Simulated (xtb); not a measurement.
C4H10B, doublet, geometry from GFN2-xTB, atoms displaced at random by about 0.1 Å a coordinate. Base run: GFN2-xTB (xtb).

Here is a job for xtb.
```
$ xtb mol.xyz --gfn 2 --uhf 1 --opt --json

# file mol.xyz
15

C      2.50773872    -0.09262052     0.06420981
C      1.05727654     0.06094541    -0.52547095
B      0.23891384    -0.07164146     0.86910648
C     -1.50820110     0.13445986     0.83049738
C     -2.23376749    -0.00360635    -0.60657685
H      2.74559390     0.61996500     0.58812174
H      2.81496685    -1.04150573     0.57738234
H      3.19981256    -0.09666237    -0.86128747
H      1.01134862     0.77904916    -0.90313146
H      0.89382315    -0.72057518    -1.12334250
H     -1.89055517     0.81433981     1.22145295
H     -1.82531581    -0.82250724     1.31667436
H     -1.75789795    -0.77041744    -1.09068522
H     -1.86631996     0.89576320    -1.01743524
H     -3.25335466    -0.00951944    -0.62176606
```

Each row names what was changed in the base input (with any setting that the change needs).

```json
[
 {"change": "base", "ΔE vs base (µEh)": "0.0", "optimiser steps": "12"},
 {"change": "engine = lbfgs", "ΔE vs base (µEh)": "2.2", "optimiser steps": "-"},
 {"change": "opt level = crude", "ΔE vs base (µEh)": "164", "optimiser steps": "6"},
 {"change": "opt level = sloppy", "ΔE vs base (µEh)": "85.8", "optimiser steps": "7"},
 {"change": "opt level = lax", "ΔE vs base (µEh)": "10.5", "optimiser steps": "10"},
 {"change": "opt level = tight", "ΔE vs base (µEh)": "-13.9", "optimiser steps": "19"},
 {"change": "opt level = loose", "ΔE vs base (µEh)": "43.8", "optimiser steps": "8"},
 {"change": "alpb = water", "ΔE vs base (µEh)": "-1013", "optimiser steps": "12"},
 {"change": "alpb = benzene", "ΔE vs base (µEh)": "-7777", "optimiser steps": "12"},
 {"change": "opt level = extreme", "ΔE vs base (µEh)": "-17.4", "optimiser steps": "39"}
]
```
